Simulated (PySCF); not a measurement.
(Cl2In-mu-SMe)2, C2H6Cl4In2S2.
Bonds: In1–Cl2, In1–Cl3, In1–S4, In1–S9, S4–C5, S4–In6, In6–Cl7, In6–Cl8, In6–S9, S9–C10. Hydrogens: H11, H12, H13 on C5; H14, H15, H16 on C10.

Level of theory: PBE0-D3(BJ)/def2-SVP geometry optimisation, gas phase, def2 core potentials past Kr in PySCF 2.14.0.

(1) List the bond lengths, angles and torsions at this level.

## Answers

(1) 
| bond | length (Å) |
| --- | --- |
| In1–Cl2, In6–Cl8 | 2.353 |
| In1–Cl3, In6–Cl7 | 2.330 |
| In1–S4 and 3 like bonds | 2.559 |
| S4–C5, S9–C10 | 1.830 |
| C5–H11 and 5 like bonds | 1.097 |

Bonds in one row agree within 0.01 Å and their mean is given. A selection of angles:
| angle | degrees |
| --- | --- |
| Cl2–In1–Cl3 | 127.0 |
| Cl2–In1–S4 | 105.9 |
| Cl2–In1–S9 | 103.9 |
| Cl3–In1–S4 | 110.0 |
| S4–In1–S9 | 96.3 |
| In1–S4–C5 | 101.6 |
| In1–S4–In6 | 83.5 |

Torsions: Cl2–In1–S4–C5 -10° (synperiplanar); Cl2–In1–S9–In6 113° (anticlinal); In1–S4–In6–Cl7 -109° (anticlinal); S4–In6–S9–In1 -5° (synperiplanar).

Of the pairs four or more bonds apart, Cl8···H16 is among the closest relative to their van der Waals radii: 2.77 Å, 94 % of the sum of Bondi's values. S4 (sulfur bonded to C and 2 In) is pyramidal (angles 102.1°, 101.6° and 83.5°, sum 287.2°, 1.12 Å off the plane of its three neighbours). In1 (indium bonded to 2 Cl and 2 S) has angles from 96.3° to 127.0°. The Cl–In distances run from 2.330 Å (In6–Cl7) to 2.354 Å (In1–Cl2), a spread of 0.024 Å.

Point group: near C2, missed by 0.11 Å at most; the miss may be what the optimiser left on a soft mode. No PBE0-D3(BJ)/def2-SVP frequencies stand behind this structure, so it isn't proved a minimum. The numbers are those of one conformer.

Run time: the PBE0-D3(BJ)/def2-SVP geometry optimisation behind this (16 atoms in its input) took 16 min of wall time on one thread of Arm Neoverse N1, with a peak memory of 1.5 GiB. The host was shared with other jobs, which can slow a run.
